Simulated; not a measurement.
Results of a calculation; reference values are marked as such.
Species: Pt. Configuration: [Xe] 4f14 5d9 6s1 (the NIST ground configuration).

Level of theory: Dirac Kohn-Sham, LDA (Slater exchange, Perdew-Wang correlation), spin-unpolarised, spherical densities, point nucleus; open shells fill j = l - 1/2 first (a radial shooting solver on a logarithmic mesh with Libxc functionals).

Energy parts (Ry):
part                       energy
total                 -36872.9022
kinetic                42192.2730
electron-nucleus      -92747.7458
Hartree                14376.1578
exchange-correlation    -693.5873

Orbitals (lengths in bohr, moments of r in powers of bohr; r(max) is where P^2 peaks; r(90%) holds 90 % of the orbital's charge):
1s1/2: occ. 2; eigenvalue (Ry) -5751.353; r(90%) 0.0313; r(max) 0.01062
2s1/2: occ. 2; eigenvalue (Ry) -1009.669; r(90%) 0.112; r(max) 0.06146
2p1/2: occ. 2; eigenvalue (Ry) -967.8989; r(90%) 0.0985; r(max) 0.04533
2p3/2: occ. 4; eigenvalue (Ry) -840.9396; r(90%) 0.110; r(max) 0.05260
3s1/2: occ. 2; eigenvalue (Ry) -237.1088; r(90%) 0.275; r(max) 0.1730
3p1/2: occ. 2; eigenvalue (Ry) -218.3403; r(90%) 0.266; r(max) 0.1615
3p3/2: occ. 4; eigenvalue (Ry) -190.4380; r(90%) 0.288; r(max) 0.1763
3d3/2: occ. 4; eigenvalue (Ry) -159.1159; r(90%) 0.261; r(max) 0.1374
3d5/2: occ. 6; eigenvalue (Ry) -153.0980; r(90%) 0.267; r(max) 0.1414
4s1/2: occ. 2; eigenvalue (Ry) -50.89414; r(90%) 0.596; r(max) 0.3904
4p1/2: occ. 2; eigenvalue (Ry) -42.93741; r(90%) 0.608; r(max) 0.3888
4p3/2: occ. 4; eigenvalue (Ry) -36.27383; r(90%) 0.657; r(max) 0.4196
4d3/2: occ. 4; eigenvalue (Ry) -23.22656; r(90%) 0.691; r(max) 0.4130
4d5/2: occ. 6; eigenvalue (Ry) -21.98751; r(90%) 0.707; r(max) 0.4226
5s1/2: occ. 2; eigenvalue (Ry) -7.48701; r(90%) 1.36; r(max) 0.8690
4f5/2: occ. 6; eigenvalue (Ry) -5.30112; r(90%) 0.828; r(max) 0.3820
4f7/2: occ. 8; eigenvalue (Ry) -5.04698; r(90%) 0.840; r(max) 0.3867
5p1/2: occ. 2; eigenvalue (Ry) -4.94001; r(90%) 1.50; r(max) 0.9204
5p3/2: occ. 4; eigenvalue (Ry) -3.83026; r(90%) 1.66; r(max) 1.002
5d3/2: occ. 4; eigenvalue (Ry) -0.52672; r(90%) 2.63; r(max) 1.240
6s1/2: occ. 1; eigenvalue (Ry) -0.43812; r(90%) 4.37; r(max) 2.379
5d5/2: occ. 5; eigenvalue (Ry) -0.42857; r(90%) 2.80; r(max) 1.284
6p1/2: occ. 0; eigenvalue (Ry) -0.10105; r(90%) 6.74; r(max) 3.208
6p3/2: occ. 0; eigenvalue (Ry) -0.06094; r(90%) 7.97; r(max) 3.721

The highest occupied level is 5d5/2 at -5.831 eV. Summed over all electrons, <r^2> = 61.35 bohr^2, which gives a Langevin (diamagnetic) susceptibility term of -48.6 x 10^-6 cm^3/mol.

Cost: the run behind this took 0.3 s of wall time on one thread (processor not recorded).
